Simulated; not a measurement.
All-electron atom: Sc I in [Ar] 4s2 4d1 (not the ground configuration).

All-electron calculation, Dirac Kohn-Sham, LDA (Slater exchange, Perdew-Wang correlation), spin-unpolarised, spherical densities, finite nucleus; open shells fill j = l - 1/2 first; Fermi nuclear charge, rms radius 3.5459 fm. Program: a radial shooting solver on a logarithmic mesh with Libxc functionals.

Energy parts (eV):
total: -20737.112
kinetic: 20907.805
electron-nucleus: -49165.423
Hartree: 8521.508
exchange-correlation: -1001.002

Orbitals (lengths in bohr, moments of r in powers of bohr; <r^-3> diverges for s and p1/2; r(90%) holds 90 % of the orbital's charge):
[
 {"orbital": "1s1/2", "occ.": "2", "eigenvalue (eV)": "-4393.734", "<r^-3>": "-", "r(90%)": "0.131", "<r^4>": "0.0001336", "<r>": "0.07320"},
 {"orbital": "2s1/2", "occ.": "2", "eigenvalue (eV)": "-482.9906", "<r^-3>": "-", "r(90%)": "0.536", "<r^4>": "0.03491", "<r>": "0.3445"},
 {"orbital": "2p1/2", "occ.": "2", "eigenvalue (eV)": "-401.0685", "<r^-3>": "-", "r(90%)": "0.506", "<r^4>": "0.02803", "<r>": "0.3065"},
 {"orbital": "2p3/2", "occ.": "4", "eigenvalue (eV)": "-396.4440", "<r^-3>": "219.4", "r(90%)": "0.509", "<r^4>": "0.02885", "<r>": "0.3091"},
 {"orbital": "3s1/2", "occ.": "2", "eigenvalue (eV)": "-63.6680", "<r^-3>": "-", "r(90%)": "1.59", "<r^4>": "2.746", "<r>": "1.064"},
 {"orbital": "3p1/2", "occ.": "2", "eigenvalue (eV)": "-42.6104", "<r^-3>": "-", "r(90%)": "1.75", "<r^4>": "4.041", "<r>": "1.140"},
 {"orbital": "3p3/2", "occ.": "4", "eigenvalue (eV)": "-42.0712", "<r^-3>": "25.72", "r(90%)": "1.76", "<r^4>": "4.148", "<r>": "1.147"},
 {"orbital": "4s1/2", "occ.": "2", "eigenvalue (eV)": "-8.0482", "<r^-3>": "-", "r(90%)": "4.73", "<r^4>": "214.2", "<r>": "3.200"},
 {"orbital": "4d3/2", "occ.": "1", "eigenvalue (eV)": "-0.7277", "<r^-3>": "0.05758", "r(90%)": "13.6", "<r^4>": "14180", "<r>": "8.771"},
 {"orbital": "4d5/2", "occ.": "0", "eigenvalue (eV)": "-0.7264", "<r^-3>": "0.05714", "r(90%)": "13.7", "<r^4>": "14230", "<r>": "8.782"}
]

The highest occupied level is 4d3/2 at -0.728 eV. Summed over all electrons, <r^2> = 126.6 bohr^2, which gives a Langevin (diamagnetic) susceptibility term of -100 x 10^-6 cm^3/mol.

Time and hardware: the calculation behind this took 0.08 s of wall time on one thread (processor not recorded).
